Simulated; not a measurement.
A nudged elastic band was laid between two geometries of CH5ISiTe (9 atoms, charge 0, multiplicity 1).

Method: RKS PBE0-D4/def2-SVP.

| Item | Value |
| --- | --- |
| movable images | 7 |
| climbing image | yes |
| spring | 5.0 eV/Å² |
| optimiser | quadratic models (default) |
| start path | through a guess of the saddle point |
| force threshold | 0.03 eV/Å |
| iteration limit | 46 |
| end points | relaxed |

Initial state:

```xyz
9
Properties=species:S:1:pos:R:3
Te -0.788 2.229 0.032
C 0.522 0.559 0.495
Si -0.301 -1.022 -0.072
I 1.193 -2.935 0.369
H -0.565 2.056 -1.610
H 1.507 0.735 0.041
H 0.640 0.571 1.589
H -1.564 -1.251 0.680
H -0.556 -0.988 -1.539
```

Final state:

```xyz
9
Properties=species:S:1:pos:R:3
Te -0.280 2.226 -0.753
C 0.673 0.558 0.261
Si -0.183 -1.022 -0.253
I 0.821 -2.934 0.939
H -1.688 2.058 0.121
H 1.721 0.568 -0.075
H 0.660 0.739 1.345
H -1.627 -0.984 0.110
H -0.009 -1.256 -1.712
```

(1) Which bonds break or form, and what moves?

(2) Give the energies along the band, and the barrier.

(3) What is the geometry of the highest image?

(4) What are the harmonic wavenumbers there?

Results:

(1) No bond is made or broken. The dihedral H5–Te1–C2–Si3 goes from -69 to 69°. The two ends are copies of one structure, up to a mirror image or an exchange of like atoms.

(2) The run converged. The highest image is number 4 of 0 to 8, 0.046 eV above the ends, which have the same energy within 2 meV. A vibrational analysis at the climbing image gives one clearly imaginary mode, 133i cm⁻¹: a first-order saddle point.

| image | path coordinate (Å) | energy (eV) | dihedral H5–Te1–C2–Si3 (°) |
| --- | --- | --- | --- |
| 0 | 0.00 | 0.000 | -69 |
| 1 | 0.39 | 0.006 | -54 |
| 2 | 0.79 | 0.021 | -37 |
| 3 | 1.18 | 0.038 | -20 |
| 4 | 1.57 | 0.046 | 0 |
| 5 | 1.96 | 0.038 | 19 |
| 6 | 2.35 | 0.021 | 37 |
| 7 | 2.75 | 0.006 | 54 |
| 8 | 3.14 | 0.000 | 69 |

(3) 
```xyz
9
Properties=species:S:1:pos:R:3
Te -0.363 2.400 -0.156
C 0.644 0.587 0.489
Si -0.203 -0.931 -0.201
I 0.980 -2.942 0.574
H -1.514 1.578 -1.042
H 1.686 0.637 0.140
H 0.632 0.568 1.588
H -1.609 -1.017 0.282
H -0.165 -0.927 -1.689
```

(4) 133i, 60, 90, 111, 376, 472, 523, 629, 695, 757, 795, 823, 929, 1006, 1071, 1392, 2123, 2252, 2263, 3109, 3191 cm⁻¹.

Time of the run: 4.9 min on 2 threads of Arm Neoverse V1 (shared host), peak memory 0.3 GiB.
